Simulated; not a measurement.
Calculated with an electronic-structure code (gas phase, PBE0-D4/def2-TZVP geometries, no zero-point term in ΔE). CBS: MP2 limit from def2 TZ/QZ plus the TZ coupled-cluster correction, frozen cores. DFT in def2-TZVPP. B3LYP here is the variant with VWN-RPA as its local correlation; programs differ in this. One conformer a species, not always the lowest.

Reaction (formal exchange of groups at a B–C bond): `CCB(S)O[SiH3]` + dimethyl ether → `COB(S)O[SiH3]` + propane

Question: Is it downhill or uphill in electronic energy at CCSD(T)/CBS, and by how much? (Estimate.)

Answer: The calculation gave: Downhill: ΔE = -1.72 eV.

Question: What do these levels give: PBE-D4, r2SCAN-D4, PBE0-D4, PBE0, B3LYP, HF/def2-TZVPP, MP2/def2-TZVPP, CCSD(T)/def2-TZVPP, MP2/def2-QZVPP, SCS-MP2/def2-QZVPP, HF/CBS(def2), CCSD/CBS(def2)? (Best estimate.)

Answer: Computed: PBE-D4 -1.62, r2SCAN-D4 -1.70, PBE0-D4 -1.67, PBE0 -1.68, B3LYP -1.71, HF/def2-TZVPP -1.79, MP2/def2-TZVPP -1.75, CCSD(T)/def2-TZVPP -1.72, MP2/def2-QZVPP -1.76, SCS-MP2/def2-QZVPP -1.74, HF/CBS(def2) -1.79, CCSD/CBS(def2) -1.73 eV.

Largest T1 diagnostic among the species: 0.012.

In def2-TZVPP, CCSD(T) changes the Hartree–Fock value by +0.07 eV (the triples alone add +0.01 eV) and MP2 changes it by +0.03 eV. From PBE to PBE0 (25 % exact exchange), in def2-TZVPP and without D4, ΔE moves by −0.05 eV.

Wall-clock times of runs on species here (9 to 15 atoms): PBE0-D4/def2-TZVPP single point (4 runs), 1.1 to 3.5 s each on 2 to 4 threads, plus one NVIDIA H100 GPU for 2 of the runs; PBE0-D4/def2-TZVP vibrational analysis (2 runs), 36 s to 1.7 min each on 2 to 4 threads. They ran on AMD EPYC 7R13 or Arm Neoverse V1 (where recorded). Some hosts and some GPUs were shared with other jobs. The program was a development build.
